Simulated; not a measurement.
Consider the atomization: `N[SiH2]CS[SiH3]` → C• + 9 H• + N• + S• + 2 Si•.

Computed with an electronic-structure code on PBE0-D4/def2-TZVP structures; ΔE is electronic, products minus reactants. CBS: MP2 limit from def2 TZ/QZ plus the TZ coupled-cluster correction, frozen cores. This one scheme is used for every species, atoms too. Open shells (•) are unrestricted, without spin–orbit coupling. Spin–orbit coupling would lower the free atoms: a little for C, S, Si. Each species was taken in one conformer, which may not be the lowest.

Problem. What is ΔE at CCSD(T)/CBS? (Estimate.)

Solution. Computed: +4622.8 kJ/mol.

Problem. What do these levels give: HF/def2-TZVPP, MP2/def2-TZVPP, CCSD/def2-TZVPP, CCSD(T)/def2-TZVPP, SCS-MP2/def2-QZVPP, MP2/CBS(def2)? (An estimate is asked.)

Solution. The program gave: HF/def2-TZVPP 3370.6, MP2/def2-TZVPP 4503.2, CCSD/def2-TZVPP 4429.8, CCSD(T)/def2-TZVPP 4487.1, SCS-MP2/def2-QZVPP 4624.0, MP2/CBS(def2) 4638.8 kJ/mol.

Largest T1 diagnostic among the species: 0.012.

In def2-TZVPP, CCSD(T) changes the Hartree–Fock value by +1116.5 kJ/mol (the triples alone add +57.4 kJ/mol) and MP2 changes it by +1132.5 kJ/mol; breaking electron pairs costs correlation energy, which Hartree–Fock lacks. From PBE to PBE0 (25 % exact exchange), in def2-TZVPP and without D4, ΔE moves by −37.0 kJ/mol: exact exchange takes away binding that semilocal exchange gives to molecules. The D4 term adds +56.6 kJ/mol with B3LYP and +29.9 kJ/mol with PBE0; it sums over pairs of atoms, weighted by their polarisabilities, and B3LYP, whose exchange is more repulsive, gets the larger term.

B3LYP here is the variant with VWN-RPA as its local correlation; programs differ in this.

For atomizations the MP2-based limit and the directly extrapolated one differ by several kJ/mol either way, and by 10 to 25 for some Ge, Se and Sn compounds, so smaller differences from it don't rank the levels.

Wall times of runs on species here (14 atoms): PBE0-D4/def2-TZVPP single point, 1.6 s; MP2/def2-QZVPP single point, 3.6 s; CCSD(T)/def2-TZVPP single point, 3.8 s; PBE0-D4/def2-TZVP relaxation, 23 s. They ran on one NVIDIA H100 GPU, with 2 threads of AMD EPYC 7R13. The hosts and some GPUs were shared, so the times are rough. The program was a development build.
